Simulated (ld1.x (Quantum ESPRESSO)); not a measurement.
# Pa: excitation energies, all-electron against RRKJ

```json
{"Element": "protactinium (Pa)", "Generator": "ld1.x (Quantum ESPRESSO) 7.5", "Type": "norm-conserving RRKJ (Kleinman–Bylander form)", "Functional": "PBE", "Relativity": "scalar-relativistic", "Frozen core": "[Xe] 4f14 5d10 6s2", "Valence charge": "11", "Reference configuration": "5f2 6p6 6d1 7s2 7p0", "Partial waves": "6p (bound): rc 2.20 bohr; 6d (bound): rc 2.85 bohr; 5f (bound): rc 1.90 bohr; 7s (bound): rc 3.15 bohr", "Local potential": "the s channel", "Core correction": "Bessel-smoothed model core inside 1.20 bohr", "rho0": "0.001"}
```

Energies are relative to the spin-unpolarised reference configuration 5f2 6p6 6d1 7s2 7p0; without spin polarisation the order of configurations can differ from experiment. The frozen-core shift is the all-electron ΔE with the core orbitals held at their reference shape minus the fully relaxed ΔE.

Q: Give the all-electron excitation energy and the error of the potential for: 5f2 6p6 6d1 7s1 7p0; 5f2 6p6 6d1 7s0 7p0; 5f2 6p6 6d0 7s0 7p0; 5f2 6p6 6d2 7s1 7p0; 5f3 6p6 6d0 7s1 7p0; 5f1 6p6 6d0 7s0 7p0; 5f3 6p6 6d0 7s2 7p0.

A:

```tsv
valence configuration	charge	ΔE all-electron (eV)	error AE − PS (meV)	frozen-core shift (meV)
5f2 6p6 6d1 7s1 7p0	+1	6.588	-6.4	+3.7
5f2 6p6 6d1 7s0 7p0	+2	18.413	-35	+9.8
5f2 6p6 6d0 7s0 7p0	+3	36.300	-55	+23
5f2 6p6 6d2 7s1 7p0	0	1.860	-12	+2.8
5f3 6p6 6d0 7s1 7p0	+1	6.938	-303	+112
5f1 6p6 6d0 7s0 7p0	+4	67.342	-225	+221
5f3 6p6 6d0 7s2 7p0	0	0.798	-206	+90
```

Levels in the configuration 5f2 6p6 6d1 7s0 7p0:

```json
{"level": "5f", "all-electron (eV)": "-15.075", "pseudo (eV)": "-14.963"}
{"level": "6p", "all-electron (eV)": "-35.196", "pseudo (eV)": "-35.142"}
{"level": "6d", "all-electron (eV)": "-13.998", "pseudo (eV)": "-14.003"}
```

The run behind this took 4.8 s of wall time on one thread (processor not recorded).
